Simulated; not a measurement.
An input meant for TaOCl3 (TaCl₃O) (charge 0, singlet).

```yaml
crystal:
  periodic: [false, false, false]
  atoms:
    - {symbol: Ta, position_ang: [0.000245, -0.000417, 0.052651]}
    - {symbol: O, position_ang: [0.008635, -0.015014, 1.775622]}
    - {symbol: Cl, position_ang: [2.203166, 0.009651, -0.620103]}
    - {symbol: Cl, position_ang: [-1.109822, 1.913429, -0.588083]}
    - {symbol: Cl, position_ang: [-1.102224, -1.907649, -0.620076]}
basis:
  gaussian: {orbitals: def2-SVP}
hamiltonian: {xc: {name: TPSS}}
accuracy: high
output: {forces: true}
```

```sh
$ dft run in.yaml --threads 4 --pin off --events-out ev --progress --plain --max-ram 3916MiB
```

It prints (some lines left out):

```
Error: YAML parse error: error: line 11 column 19: hamiltonian.xc: no functional is named "TPSS"; the names, which are not case-sensitive, are SVWN5, SPW92, PBE, PBE0, PBEsol, revPBE, revPBE0, RPBE, rPW86-PBE, HSE06, wPBEh, LC-wPBE, HISS, HF, BLYP, B3LYP, B3LYP5, BHLYP, CAM-B3LYP, r2SCAN, r2SCANh, r2SCAN0, r2SCAN50, B97, wB97, wB97X, wB97X-V, B97M-V, wB97M-V, B2PLYP, B2GP-PLYP, PBE0-DH, PBE-QIDH
 9 | basis:
10 |   gaussian: {orbitals: def2-SVP}
11 | hamiltonian: {xc: {name: TPSS}}
12 | accuracy: high
13 | output: {forces: true}
```

In this input the method's name isn't one that the program takes here. The program refused the input.

The calculation behind this (5 atoms in its input) lasted 0.05 s of wall time on 4 threads of Arm Neoverse N1. The host was shared, so the time is rough. The program was a development build.
